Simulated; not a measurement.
Relaxation of C23⁻ with UKS r2SCAN-D4/def2-SVP.

```sh
$ dft run in.yaml --threads 2 --pin off --events-out ev --progress --plain --max-ram 22528MiB --backend cuda --devices 0, --max-vram 18GiB
```

```yaml
crystal:
  periodic: [false, false, false]
  atoms:
    - {symbol: C, position_ang: [2.126550, -6.761070, 0.529180]}
    - {symbol: C, position_ang: [0.413010, 0.689890, -0.102790]}
    - {symbol: C, position_ang: [1.788400, -5.485730, 0.407470]}
    - {symbol: C, position_ang: [0.926160, -1.802680, 0.083780]}
    - {symbol: C, position_ang: [-0.939670, 8.207160, -0.565010]}
    - {symbol: C, position_ang: [-1.151820, 9.486950, -0.631840]}
    - {symbol: C, position_ang: [-2.891170, -10.686830, 0.633050]}
    - {symbol: C, position_ang: [-0.059540, 3.191300, -0.267840]}
    - {symbol: C, position_ang: [-0.731870, 6.974710, -0.496320]}
    - {symbol: C, position_ang: [-0.509580, 5.697360, -0.422790]}
    - {symbol: C, position_ang: [1.194850, -3.015710, 0.184750]}
    - {symbol: C, position_ang: [0.167200, 1.965020, -0.189280]}
    - {symbol: C, position_ang: [-1.718860, 13.270510, -0.812850]}
    - {symbol: C, position_ang: [1.554810, -8.096250, 0.618160]}
    - {symbol: C, position_ang: [1.487000, -4.283860, 0.296470]}
    - {symbol: C, position_ang: [2.947250, -7.882510, 0.663540]}
    - {symbol: C, position_ang: [0.659230, -0.530630, -0.014080]}
    - {symbol: C, position_ang: [0.408460, -8.745970, 0.620740]}
    - {symbol: C, position_ang: [-1.807860, -10.034560, 0.631550]}
    - {symbol: C, position_ang: [-1.544700, 12.018400, -0.752590]}
    - {symbol: C, position_ang: [-0.676430, -9.364740, 0.626290]}
    - {symbol: C, position_ang: [-1.348880, 10.721600, -0.690940]}
    - {symbol: C, position_ang: [-0.292550, 4.467620, -0.348630]}
basis:
  gaussian: {orbitals: def2-SVP}
total_charge: -1
magnetization: {spin_polarized: true, initial_magnetization: 1}
hamiltonian: {xc: r2scan, dispersion: d4}
scf: {lower_state_search: "off"}
output: {orbitals: {seedname: orbitals}}
relax: {f_tol: 0.03, max_steps: 70}
```

Hardware: 2 threads of AMD EPYC 7R13 on a shared host and a share (18 GiB) of an NVIDIA H100 80GB HBM3. Wall time 56 s, peak host memory 1 GiB.

Positions (Å) and forces (eV/Å) at steps 1, 2, 3, 4, 5, 6, 7, 8, 9, 10, 13, 14 of 14:

```xyz
23
step=1 energy=-23798.7579 eV
C     2.127   -6.761    0.529    0.374   -0.666    0.081
C     0.413    0.690   -0.103   -0.191    0.952   -0.065
C     1.788   -5.486    0.407    0.243   -0.373    0.033
C     0.926   -1.803    0.084   -0.203    0.948   -0.072
C    -0.940    8.207   -0.565   -0.130    0.725   -0.036
C    -1.152    9.487   -0.632    0.089   -0.617    0.029
C    -2.891  -10.687    0.633   -1.356   -0.811    0.005
C    -0.060    3.191   -0.268   -0.180    0.910   -0.065
C    -0.732    6.975   -0.496    0.124   -0.741    0.033
C    -0.510    5.697   -0.423   -0.149    0.803   -0.047
C     1.195   -3.016    0.185    0.167   -0.905    0.067
C     0.167    1.965   -0.189    0.173   -0.946    0.057
C    -1.719   13.271   -0.813   -0.220    1.486   -0.071
C     1.555   -8.096    0.618    1.001    0.223    0.020
C     1.487   -4.284    0.296   -0.243    0.656   -0.063
C     2.947   -7.883    0.664   -0.349    0.039   -0.023
C     0.659   -0.531   -0.014    0.186   -0.976    0.061
C     0.408   -8.746    0.621    0.172    0.022    0.013
C    -1.808  -10.035    0.632    1.015    0.624   -0.004
C    -1.545   12.018   -0.753    0.150   -1.080    0.049
C    -0.676   -9.365    0.626   -0.691   -0.362   -0.006
C    -1.349   10.722   -0.691   -0.136    0.946   -0.047
C    -0.293    4.468   -0.349    0.153   -0.854    0.051
23
step=2 energy=-23798.9257 eV
C     2.157   -6.829    0.534    0.092    0.040    0.005
C     0.419    0.691   -0.101   -0.075    0.399   -0.023
C     1.824   -5.541    0.413    0.158   -0.039    0.006
C     0.943   -1.823    0.088   -0.067    0.365   -0.021
C    -0.952    8.275   -0.569   -0.052    0.282   -0.010
C    -1.165    9.563   -0.637    0.036   -0.248    0.015
C    -2.941  -10.728    0.635   -0.202   -0.113    0.003
C    -0.062    3.214   -0.269   -0.079    0.381   -0.029
C    -0.742    7.028   -0.500    0.053   -0.298    0.011
C    -0.518    5.742   -0.426   -0.063    0.335   -0.017
C     1.218   -3.052    0.190    0.050   -0.319    0.022
C     0.170    1.972   -0.189    0.076   -0.395    0.025
C    -1.744   13.381   -0.823   -0.049    0.264   -0.012
C     1.576   -8.165    0.621    0.248   -0.085    0.013
C     1.516   -4.326    0.301   -0.121    0.208   -0.019
C     2.965   -7.958    0.665   -0.237    0.013   -0.013
C     0.671   -0.546   -0.011    0.076   -0.395    0.023
C     0.414   -8.813    0.624   -0.034   -0.098    0.014
C    -1.834  -10.081    0.634    0.208    0.124   -0.003
C    -1.564   12.113   -0.761    0.049   -0.308    0.012
C    -0.689   -9.425    0.629   -0.109   -0.022   -0.008
C    -1.365   10.812   -0.698   -0.029    0.264   -0.015
C    -0.298    4.497   -0.350    0.069   -0.357    0.022
23
step=3 energy=-23798.9347 eV
C     2.167   -6.840    0.533    0.013    0.197   -0.015
C     0.421    0.691   -0.098   -0.027    0.161   -0.006
C     1.839   -5.547    0.413    0.146   -0.089    0.011
C     0.948   -1.826    0.092   -0.019    0.151   -0.005
C    -0.954    8.284   -0.569   -0.020    0.101   -0.002
C    -1.167    9.571   -0.638    0.011   -0.086    0.007
C    -2.960  -10.715    0.635    0.022    0.017    0.002
C    -0.063    3.217   -0.267   -0.035    0.151   -0.014
C    -0.743    7.032   -0.499    0.023   -0.118    0.002
C    -0.519    5.748   -0.425   -0.026    0.131   -0.005
C     1.226   -3.058    0.193    0.016   -0.136    0.008
C     0.170    1.970   -0.186    0.032   -0.159    0.010
C    -1.755   13.394   -0.829   -0.010    0.000    0.000
C     1.581   -8.179    0.619    0.045   -0.131    0.009
C     1.527   -4.331    0.304   -0.093    0.106   -0.009
C     2.967   -7.974    0.660   -0.148    0.004   -0.008
C     0.675   -0.550   -0.007    0.028   -0.157    0.007
C     0.414   -8.824    0.623    0.029   -0.046    0.011
C    -1.844  -10.076    0.633   -0.011   -0.008   -0.003
C    -1.570   12.122   -0.765    0.013   -0.043    0.000
C    -0.695   -9.429    0.628   -0.018    0.033   -0.007
C    -1.368   10.822   -0.700   -0.002    0.064   -0.005
C    -0.298    4.499   -0.349    0.030   -0.144    0.010
23
step=4 energy=-23798.9207 eV rejected
C     2.138   -6.821    0.543    0.305   -0.222   -0.039
C     0.416    0.701   -0.115    0.058   -0.344    0.028
C     1.847   -5.533    0.440   -0.279    0.699   -0.028
C     0.931   -1.812    0.107    0.148   -0.479    0.036
C    -0.915    8.295   -0.550    0.026   -0.173   -0.006
C    -1.122    9.579   -0.617   -0.032    0.077    0.004
C    -2.959  -10.734    0.645    0.030    0.002    0.001
C    -0.063    3.224   -0.300    0.057   -0.329    0.031
C    -0.717    7.037   -0.491   -0.038    0.261   -0.014
C    -0.510    5.756   -0.433    0.069   -0.316    0.018
C     1.220   -3.051    0.220   -0.177    0.691   -0.049
C     0.172    1.970   -0.216   -0.071    0.337   -0.021
C    -1.828   13.378   -0.842   -0.015    0.129   -0.007
C     1.570   -8.184    0.606    0.259   -0.071    0.019
C     1.524   -4.308    0.336    0.145   -0.818    0.049
C     2.946   -7.956    0.626   -0.141   -0.060    0.028
C     0.664   -0.548   -0.009   -0.087    0.409   -0.033
C     0.424   -8.859    0.615   -0.255   -0.061    0.002
C    -1.833  -10.114    0.636   -0.037   -0.006   -0.003
C    -1.583   12.119   -0.765    0.030   -0.125    0.017
C    -0.685   -9.465    0.624    0.070    0.072   -0.003
C    -1.344   10.828   -0.687   -0.013    0.006   -0.013
C    -0.294    4.498   -0.373   -0.052    0.321   -0.016
23
step=5 energy=-23798.9387 eV
C     2.171   -6.838    0.532    0.058    0.088   -0.016
C     0.419    0.690   -0.097    0.010   -0.045    0.006
C     1.855   -5.545    0.420    0.048   -0.026    0.009
C     0.944   -1.825    0.100    0.027   -0.035    0.005
C    -0.944    8.283   -0.564    0.002   -0.024    0.000
C    -1.156    9.569   -0.634   -0.010    0.024    0.002
C    -2.975  -10.687    0.637    0.023    0.012    0.002
C    -0.064    3.216   -0.272    0.003   -0.038    0.003
C    -0.736    7.030   -0.496   -0.002    0.024   -0.004
C    -0.517    5.747   -0.425    0.006   -0.025    0.004
C     1.226   -3.059    0.203   -0.011    0.014    0.001
C     0.170    1.966   -0.189   -0.008    0.040   -0.002
C    -1.782   13.386   -0.837    0.004   -0.045    0.003
C     1.584   -8.186    0.612   -0.013   -0.090    0.009
C     1.533   -4.328    0.313   -0.053   -0.007   -0.006
C     2.965   -7.978    0.647   -0.065    0.021   -0.002
C     0.672   -0.553   -0.003   -0.014    0.042   -0.005
C     0.419   -8.833    0.618    0.022   -0.003    0.005
C    -1.851  -10.063    0.632   -0.019   -0.008   -0.003
C    -1.577   12.117   -0.769   -0.001    0.041   -0.002
C    -0.696   -9.426    0.624   -0.008    0.031   -0.005
C    -1.363   10.821   -0.700    0.004   -0.024   -0.003
C    -0.297    4.495   -0.352   -0.002    0.033   -0.001
23
step=6 energy=-23798.9403 eV
C     2.186   -6.839    0.528    0.048    0.047   -0.008
C     0.417    0.684   -0.091    0.009   -0.043    0.004
C     1.872   -5.547    0.418    0.014    0.019    0.002
C     0.944   -1.831    0.105    0.021   -0.028    0.002
C    -0.944    8.278   -0.564    0.006   -0.041    0.001
C    -1.157    9.563   -0.635   -0.010    0.030    0.001
C    -2.993  -10.641    0.634    0.033    0.018    0.001
C    -0.066    3.210   -0.267    0.007   -0.051    0.004
C    -0.736    7.024   -0.495   -0.006    0.045   -0.004
C    -0.517    5.741   -0.422    0.010   -0.051    0.004
C     1.227   -3.065    0.206   -0.010    0.032    0.000
C     0.168    1.960   -0.183   -0.010    0.049   -0.002
C    -1.789   13.378   -0.843    0.002   -0.021    0.001
C     1.593   -8.189    0.608   -0.036   -0.068    0.006
C     1.539   -4.332    0.314   -0.029   -0.044   -0.002
C     2.972   -7.984    0.642   -0.020    0.013   -0.001
C     0.670   -0.560    0.003   -0.013    0.037   -0.003
C     0.422   -8.827    0.615    0.008   -0.001    0.003
C    -1.862  -10.030    0.628   -0.020   -0.007   -0.002
C    -1.581   12.110   -0.773    0.000    0.027   -0.001
C    -0.700   -9.405    0.621   -0.003    0.025   -0.003
C    -1.365   10.814   -0.703    0.004   -0.035   -0.001
C    -0.298    4.489   -0.348   -0.006    0.050   -0.002
23
step=7 energy=-23798.9426 eV
C     2.230   -6.845    0.518    0.004   -0.018    0.007
C     0.412    0.666   -0.073    0.008   -0.039    0.001
C     1.915   -5.555    0.413   -0.014    0.008   -0.003
C     0.946   -1.848    0.116    0.014   -0.061    0.002
C    -0.951    8.256   -0.565    0.003   -0.008    0.000
C    -1.165    9.541   -0.640   -0.004    0.018   -0.002
C    -3.043  -10.503    0.625    0.023    0.014    0.000
C    -0.072    3.190   -0.250    0.005   -0.017    0.001
C    -0.741    7.003   -0.491   -0.002    0.010    0.000
C    -0.521    5.721   -0.413   -0.001   -0.004   -0.001
C     1.233   -3.082    0.212    0.001    0.034   -0.001
C     0.162    1.941   -0.164   -0.004    0.017    0.001
C    -1.799   13.356   -0.858    0.010   -0.053    0.003
C     1.615   -8.195    0.600   -0.028    0.005   -0.005
C     1.557   -4.346    0.314    0.003   -0.013    0.001
C     2.994   -8.004    0.629    0.010    0.011   -0.002
C     0.668   -0.578    0.019   -0.012    0.038   -0.001
C     0.431   -8.802    0.608   -0.029   -0.013    0.001
C    -1.895   -9.926    0.619    0.001    0.005   -0.001
C    -1.588   12.088   -0.786   -0.007    0.037   -0.003
C    -0.713   -9.339    0.612    0.024    0.013    0.001
C    -1.373   10.792   -0.712   -0.001   -0.003    0.001
C    -0.302    4.469   -0.334   -0.004    0.018    0.000
23
step=8 energy=-23798.9431 eV
C     2.253   -6.853    0.513   -0.020   -0.014    0.007
C     0.414    0.654   -0.062    0.001    0.002   -0.002
C     1.940   -5.562    0.411   -0.015    0.013   -0.005
C     0.958   -1.859    0.122   -0.020    0.060   -0.006
C    -0.960    8.244   -0.565    0.007   -0.035    0.002
C    -1.174    9.529   -0.643    0.000    0.002   -0.002
C    -3.075  -10.417    0.620    0.032    0.020   -0.001
C    -0.075    3.178   -0.238    0.009   -0.036    0.002
C    -0.748    6.991   -0.488   -0.006    0.028    0.000
C    -0.527    5.710   -0.406    0.008   -0.055    0.002
C     1.248   -3.092    0.216    0.011   -0.008    0.001
C     0.161    1.929   -0.153   -0.009    0.043   -0.001
C    -1.802   13.342   -0.868   -0.010    0.068   -0.005
C     1.624   -8.198    0.595   -0.018    0.019   -0.006
C     1.575   -4.355    0.314    0.022   -0.034    0.005
C     3.004   -8.018    0.621    0.029   -0.011    0.000
C     0.674   -0.590    0.028    0.000   -0.001    0.002
C     0.431   -8.787    0.604    0.049    0.019    0.000
C    -1.916   -9.861    0.613   -0.045   -0.020    0.001
C    -1.594   12.075   -0.794    0.002   -0.024    0.001
C    -0.723   -9.298    0.607   -0.029   -0.016    0.001
C    -1.381   10.780   -0.718    0.007   -0.046    0.004
C    -0.307    4.457   -0.325   -0.006    0.024   -0.001
23
step=9 energy=-23798.9434 eV
C     2.269   -6.858    0.509   -0.012   -0.031    0.005
C     0.421    0.646   -0.053   -0.004    0.026   -0.003
C     1.962   -5.567    0.409   -0.016    0.034   -0.005
C     0.976   -1.863    0.128   -0.009    0.004   -0.001
C    -0.968    8.228   -0.564    0.000    0.000    0.000
C    -1.184    9.512   -0.645    0.000    0.008   -0.001
C    -3.108  -10.338    0.615   -0.020   -0.004   -0.001
C    -0.076    3.167   -0.229   -0.001    0.014   -0.002
C    -0.756    6.976   -0.484   -0.004    0.013    0.001
C    -0.533    5.696   -0.399    0.000    0.000   -0.001
C     1.270   -3.096    0.219    0.005    0.002   -0.001
C     0.163    1.920   -0.143    0.006   -0.034    0.003
C    -1.808   13.327   -0.880   -0.002    0.012   -0.001
C     1.628   -8.197    0.588    0.003    0.019   -0.002
C     1.598   -4.359    0.315    0.015    0.004    0.003
C     3.010   -8.030    0.612    0.022   -0.015    0.001
C     0.686   -0.595    0.035    0.013   -0.046    0.005
C     0.428   -8.771    0.598   -0.059   -0.031   -0.001
C    -1.940   -9.803    0.608    0.047    0.017    0.001
C    -1.601   12.059   -0.802    0.001   -0.022    0.001
C    -0.736   -9.263    0.602    0.020    0.008    0.000
C    -1.389   10.763   -0.723   -0.003    0.018   -0.001
C    -0.311    4.445   -0.316   -0.003    0.005    0.000
23
step=10 energy=-23798.9437 eV
C     2.272   -6.865    0.507   -0.014   -0.003    0.000
C     0.434    0.644   -0.049    0.003   -0.011    0.001
C     1.973   -5.571    0.409    0.006   -0.030    0.002
C     0.995   -1.864    0.131    0.006   -0.043    0.003
C    -0.975    8.224   -0.562   -0.006    0.031   -0.002
C    -1.191    9.509   -0.645    0.004   -0.016    0.001
C    -3.129  -10.304    0.613    0.031    0.017   -0.001
C    -0.073    3.164   -0.225   -0.004    0.026   -0.002
C    -0.762    6.973   -0.481    0.006   -0.041    0.004
C    -0.537    5.692   -0.396   -0.007    0.047   -0.004
C     1.292   -3.097    0.222    0.001   -0.001    0.000
C     0.171    1.917   -0.139    0.003   -0.013    0.001
C    -1.817   13.324   -0.888    0.011   -0.067    0.004
C     1.624   -8.201    0.584   -0.002    0.017    0.000
C     1.617   -4.361    0.317    0.003    0.020    0.000
C     3.008   -8.043    0.607   -0.017    0.013   -0.002
C     0.702   -0.597    0.039   -0.004    0.040   -0.002
C     0.420   -8.769    0.595    0.000   -0.004   -0.002
C    -1.955   -9.781    0.606   -0.015   -0.012    0.001
C    -1.610   12.056   -0.808   -0.008    0.038   -0.002
C    -0.747   -9.252    0.599    0.003    0.004    0.000
C    -1.398   10.760   -0.725   -0.004    0.024   -0.002
C    -0.312    4.442   -0.312    0.006   -0.034    0.003
23
step=13 energy=-23798.9442 eV
C     2.272   -6.883    0.497    0.005    0.009   -0.001
C     0.497    0.644   -0.032   -0.002    0.006    0.000
C     1.999   -5.582    0.406    0.001    0.003    0.001
C     1.062   -1.864    0.144    0.000    0.013   -0.001
C    -0.994    8.207   -0.559    0.002   -0.012    0.001
C    -1.222    9.489   -0.648   -0.002    0.007    0.000
C    -3.196  -10.208    0.609    0.003    0.000    0.000
C    -0.032    3.159   -0.208    0.001   -0.007    0.001
C    -0.767    6.958   -0.472   -0.001    0.015   -0.002
C    -0.527    5.681   -0.384    0.002   -0.015    0.001
C     1.353   -3.098    0.231   -0.001   -0.003    0.000
C     0.224    1.914   -0.121    0.002    0.002    0.000
C    -1.883   13.295   -0.913   -0.003    0.011   -0.001
C     1.599   -8.204    0.571   -0.006   -0.013    0.001
C     1.664   -4.365    0.320   -0.003   -0.004   -0.001
C     2.986   -8.074    0.589    0.000   -0.002    0.000
C     0.771   -0.596    0.055    0.002   -0.012    0.000
C     0.386   -8.750    0.583   -0.001    0.005    0.000
C    -2.009   -9.714    0.600    0.000    0.003   -0.001
C    -1.665   12.030   -0.825    0.001   -0.007    0.000
C    -0.791   -9.208    0.590    0.000   -0.005    0.000
C    -1.441   10.737   -0.735    0.001   -0.007    0.000
C    -0.287    4.433   -0.297    0.000    0.011   -0.001
23
step=14 energy=-23798.9443 eV
C     2.270   -6.891    0.492    0.004    0.007    0.001
C     0.531    0.645   -0.024   -0.001    0.005    0.000
C     2.007   -5.588    0.404   -0.001    0.004    0.000
C     1.091   -1.864    0.149    0.000    0.010   -0.001
C    -0.997    8.201   -0.558    0.001   -0.010    0.001
C    -1.236    9.481   -0.650   -0.001    0.007   -0.001
C    -3.226  -10.170    0.608    0.006    0.000    0.000
C    -0.003    3.159   -0.200    0.001   -0.006    0.000
C    -0.760    6.954   -0.469    0.000    0.014   -0.002
C    -0.511    5.678   -0.378    0.000   -0.012    0.001
C     1.376   -3.100    0.234    0.001   -0.006    0.001
C     0.257    1.916   -0.113    0.001    0.002    0.000
C    -1.931   13.281   -0.923   -0.001    0.000    0.000
C     1.586   -8.207    0.565   -0.005   -0.011   -0.001
C     1.679   -4.369    0.321   -0.001   -0.005    0.000
C     2.974   -8.088    0.581   -0.003    0.001    0.000
C     0.804   -0.595    0.062   -0.001   -0.009    0.000
C     0.368   -8.742    0.578   -0.002    0.005    0.001
C    -2.035   -9.686    0.597   -0.001    0.005   -0.001
C    -1.702   12.018   -0.832    0.001   -0.003    0.000
C    -0.813   -9.191    0.587    0.001   -0.007    0.000
C    -1.465   10.727   -0.739    0.000   -0.004    0.001
C    -0.264    4.432   -0.290    0.000    0.011   -0.001
```

Another isomer (doublet) lies 1.82 eV lower at PBE0-D4/def2-TZVP; other spin states weren't run for this one.
